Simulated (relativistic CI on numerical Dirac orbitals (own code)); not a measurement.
Method of calculation: Dirac-Coulomb-Breit CI, KLI orbitals optimised for each configuration, model QED (radiative potential, 1s self-energy scaled to tabulated hydrogen-like ionisation energies up to Z = 110 and extrapolated), unscaled Slater integrals (own radial code, finite nucleus).

The strongest absorption lines from the ground level of an ion, among the configurations computed and to levels below about 795 eV (vacuum wavelength in Å, gf): 18.373 (0.52), 18.492 (4.9), 18.649 (9.2), 18.753 (1.6), 18.948 (1.5), 19.058 (6.6), 22.401 (0.46), 25.628 (1.4).

Problem. Which ion is it?
A. Cn LXXI
B. Sg LXV
C. Og LXXVII
D. Og LXXV

Solution. C. Og LXXVII has 42 electrons and the ground level 4s2 4p6 4d6 3F_4; the strongest line goes to 4s2 4p6 4d5 4f 3F°_4. The pattern of lines fixes the number of electrons, and along that sequence the line energies rise steadily with the charge (about as its square where n changes within one kind of shell, about linearly where n is kept but much faster in heavy ions where fine structure, which grows about as Z⁴, sets the gap, and irregularly where shells cross), which fixes Z. Configurations outside the model, such as inner-shell arrays, can give stronger lines. At this charge energies of transitions that change n are usually good to better than 1 %, and those within a shell (Δn = 0) to a few per cent.

LS names give the leading component of a level, which can be under half, so a name can repeat, a term be missing and a line seem to break the LS rules.

Run time: the calculation behind this took 3.5 s on one thread (processor not recorded).
